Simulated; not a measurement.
No38+, configuration [Kr] 4d10 4f14 5s2 5p2. Method: Dirac Kohn-Sham, LB94 model potential, spin-unpolarised, spherical densities, finite nucleus; open shells fill j = l - 1/2 first; Fermi nuclear charge, rms radius 5.9 fm (estimated from 0.836 A^(1/3) + 0.57 fm); computed with a radial shooting solver on a logarithmic mesh with Libxc functionals.

Spin-orbit splittings of the eigenvalues, e(l+1/2) - e(l-1/2), with zeta = 2 splitting/(2l+1) and mean radii in bohr:

shell  occ.  splitting (eV)  zeta (eV)  <r> j=l-1/2  <r> j=l+1/2
2p        6            6537       4358      0.03793      0.04963
3p        6            1551       1034       0.1164       0.1371
3d       10           294.2      117.7       0.1174       0.1234
4p        6           432.8      288.5       0.2637       0.3017
4d       10           77.26      30.90       0.2934       0.3038
4f       14           22.49      6.427       0.2821       0.2870
5p        2           147.4      98.26       0.5113       0.5657
5d        0           26.84      10.73       0.5787       0.5925

Time and hardware: the calculation behind this took 0.15 s on one thread (processor not recorded).
